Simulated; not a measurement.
Task: Coherent X-ray form factor from a spherical all-electron density. Method: Dirac Kohn-Sham, BLYP, spin-unpolarised, spherical densities, finite nucleus; Fermi nuclear charge, rms radius of each element as measured or else 0.836 A^(1/3) + 0.57 fm; computed with a radial shooting solver on a logarithmic mesh with Libxc functionals.

sin(theta)/lambda (1/angstrom),f0 (electrons)
0.05,96.122
0.1,93.632
0.15,89.909
0.2,85.435
0.25,80.669
0.3,75.958
0.4,67.435
0.5,60.412
0.6,54.672
0.8,45.826
1,39.267
1.25,33.006
1.5,27.981
2,20.401

The species is in the configuration that NIST lists as its ground one. Which atom or ion scatters so?

Result: The fermium ion Fm3+, [Rn] 5f11. Extrapolating in s^2 from the first two rows gives f0(0) = 97.0, near the electron count 97; among species with that count, the fall with angle is slower the higher Z, and the table is that of Z = 100; from so few rows the species is fixed only to a neighbour or two.

The run behind this took 0.25 s on one thread (processor not recorded).
